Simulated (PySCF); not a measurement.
Computed with PBE-D3(BJ)/def2-TZVP // BP86-D3(BJ)/def2-SVP (PySCF 2.14.0). Gas-phase values, no solvent. One relaxed conformer stands for a flexible species; it need not be the lowest. 

Reference species: [Zr(OCH3)3(H)] (neutral, multiplicity 1).

```
Quantity                                                         Value
------------------------------------------------------------  --------
LUMO                                                          -1.04 eV
HOMO                                                          -6.06 eV
mean distance from the central atom to its bonded neighbours   1.921 Å
HOMO–LUMO gap                                                  5.03 eV
```

Changed species: [Zr(H)4] (4 of 4 OCH3 replaced by H; the reference has 1 of 4 OCH3 replaced by H).

Question: What does the change do to the LUMO, HOMO, mean distance from the central atom to its bonded neighbours and HOMO–LUMO gap?

Answer: the LUMO falls by 2.48 eV, to -3.52 eV; the HOMO falls by 1.14 eV, to -7.20 eV; the mean distance from the central atom to its bonded neighbours falls by 0.066 Å, to 1.855 Å; the HOMO–LUMO gap drops by 1.34 eV, to 3.69 eV.
